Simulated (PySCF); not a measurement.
## Structure from 2D NMR

Compound of formula C₃H₃F₃O₂. Correlations simulated from computed shifts and couplings:

HSQC (one-bond C–H):
```tsv
δH	δC	$^{1}J$(C,H) (Hz)
3.81	53.4	154
```

HMBC (two and three bonds, |J| ≥ 2.5 Hz):
```tsv
δH	δC [abs. J in Hz]
3.81	164.0 [4.5]
```

Carbons without hydrogens: δ 164.0, 119.4.

[PySCF 2.14: geometry from PBE0-D3(BJ)/def2-SVP; PBE0/pcSseg-1 with gauge-including orbitals; spin–spin couplings from B3LYP/pcJ-1 (spin–dipole term only in couplings to heteroatoms); rapidly exchanging positions averaged; no solvent model; no relativistic terms; one conformer]

References, each an isolated molecule treated in the same way: TMS for $^{1}$H (σref 31.27) and $^{13}$C (σref 184.41).

Exchangeable hydrogens are left out of these lists, and C,H couplings along chains are those of one rotamer, so weak HMBC peaks may be missing or extra.

Task: Assemble the structure.

Result: `COC(=O)C(F)(F)F`.

Atoms are numbered as in `[CH3:1][O:2][C:3](=[O:4])[C:5]([F:6])([F:7])[F:8]` (H(Xn): hydrogen on atom n).

1. δC 164.0 is C3, an ester carbonyl carbon.
2. δC 119.4 is C5, a CF3 carbon.
3. δC 53.4 is C1, a methyl carbon bonded to O (δH 3.81).
4. HMBC from δH 3.81 reaches the proton-free carbon C3.

This is the structure that produced the data.

Common functionals overestimate the size of one-bond C–F couplings by tens of Hz; these are unscaled. Shifts are as computed. Against solution values, carbons near 30 ppm lie about +2 ppm off and those near 130 ppm about +5 ppm. Of 1211 compounds with measured shifts, 218 miss one by over three times the rms of a fit or turn the order of signals round; such compounds aren't used in these exercises.

Wall times with 11 atoms in the input: PBE0/pcSseg-1 NMR shielding, 14 s; B3LYP/pcJ-1 indirect spin-spin coupling, 51 s. They ran on one thread (processor not recorded). This isn't a like-for-like benchmark.
